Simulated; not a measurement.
# Ligand exchange: C2H7MgN + B(CH3)2(NH2) → C2H8MgN2 + BH(CH3)2

Gas-phase species: C2H7MgN `C[N](C)[MgH]`, singlet; B(CH3)2(NH2), singlet; C2H8MgN2 `C[N](C)[Mg][NH2]`, singlet; BH(CH3)2, singlet. The partners trade H for NH2: Mg–H and B–NH2 bonds give way to Mg–NH2 and B–H.

Shapes, held fixed at every level: PBE0-D4/def2-TZVP. Programs: an electronic-structure code. The zero-point and thermal change to 298 K, harmonic and unscaled (PBE0-D4/def2-TZVP), is -0.6 kJ/mol.

| level | kind | ΔH(298 K) (kJ/mol) | less CCSD(T)/def2-TZVPP |
| --- | --- | --- | --- |
| SPW92/def2-TZVPP | LDA | +101.6 | +20.9 |
| PBE-D4/def2-TZVPP | GGA | +87.7 | +7.0 |
| r2SCAN-D4/def2-TZVPP | meta-GGA | +81.0 | +0.3 |
| wB97M-V/def2-TZVPP | range-separated hybrid | +84.2 | +3.5 |
| wB97X-V/def2-TZVPP | range-separated hybrid | +82.1 | +1.4 |
| MP2/def2-SVP | perturbation theory | +89.7 | +9.0 |
| CCSD(T)/def2-SVP | coupled cluster or CI | +94.9 | +14.2 |
| CCSD(T)/def2-TZVPP | coupled cluster or CI | +80.7 | 0.0 |

The highest level, CCSD(T)/def2-TZVPP, gives ΔH(298 K) = +80.7 kJ/mol; the levels span +80.7 to +101.6. The column of differences is taken from that level and isn't an error. No measured value is set beside it here. Outer-core shells of Mg are correlated, in sets that cover them unevenly.

Run times: 32 timed runs behind this (inputs of 10 to 13 atoms) took 0.85 s to 3.2 min of wall time each (median 4.6 s), on 2 to 4 threads of Intel Xeon 6975P-C or Intel Xeon Platinum 8488C (where recorded). Some hosts were shared, and the program was a development build.
